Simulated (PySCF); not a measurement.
Species: C8H12.
SMILES with atom numbers: `[CH3:1][C:2]1=[CH:3][C@@H:4]2[CH2:5][CH2:6][C@H:7]1[CH2:8]2` (hydrogens: H9, H10, H11 on C1; H12 on C3; H13 on C4; H14, H15 on C5; H16, H17 on C6; H18 on C7; H19, H20 on C8)

The calculation used PBE0-D3(BJ)/def2-SVP geometry optimisation, gas phase in PySCF.

Give the optimised bond lengths and angles.

```tsv
bond	length (pm)
C1–C2	148.7
C2=C3	134.4
C3–C4	151.3
C4–C5	155.6
C5–C6	154.9
C6–C7	155.5
C7–C8	153.4
C2–C7	152.0
C4–C8	153.6
C1–H9, C1–H10, C1–H11	110.2
C3–H12	109.2
C4–H13	109.9
C5–H14	109.9
C5–H15	110.1
C6–H16	110.0
C6–H17	110.1
C7–H18	109.9
C8–H19	110.0
C8–H20	110.3
```

Bonds in one row agree within 1 pm and their mean is given. A selection of angles:
```tsv
angle	degrees
C1–C2–C3	129.6
C1–C2–C7	123.6
C3–C2–C7	106.5
C2–C3–C4	107.8
C3–C4–C5	106.2
C3–C4–C8	100.2
C5–C4–C8	100.6
C4–C5–C6	102.7
C5–C6–C7	102.9
C6–C7–C8	100.7
C2–C7–C6	105.8
C2–C7–C8	100.8
C4–C8–C7	93.6
```

Dihedral angles: C1–C2–C3–C4 -173° (antiperiplanar); C2–C3–C4–C5 70° (synclinal); C3–C4–C5–C6 -67° (synclinal); C4–C5–C6–C7 -1° (synperiplanar); C5–C6–C7–C8 -36° (synclinal); C6–C7–C8–C4 58° (synclinal); C1–C2–C7–C6 103° (anticlinal); C3–C4–C8–C7 51° (synclinal).

The C–C distances run from 1.344 Å (C2=C3, drawn double) to 1.556 Å (C4–C5, drawn single), a spread of 0.212 Å. The 5-membered ring C2–C3–C4–C8–C7 has internal angles of 93.6° to 107.8°; it is puckered, 0.25 Å rms from its mean plane, widest ring torsion 51°. The 5-membered ring C4–C5–C6–C7–C8 has internal angles of 93.6° to 102.9° (sum 500°, against 540° for a flat polygon); it is puckered, 0.28 Å rms from its mean plane, widest ring torsion 58°.

Point group: C1 (no symmetry element, even within 0.4 Å). Stationary, but not proved a minimum.

Run time: the PBE0-D3(BJ)/def2-SVP geometry optimisation behind this (20 atoms in its input) took 85 s of wall time on one thread (processor not recorded).
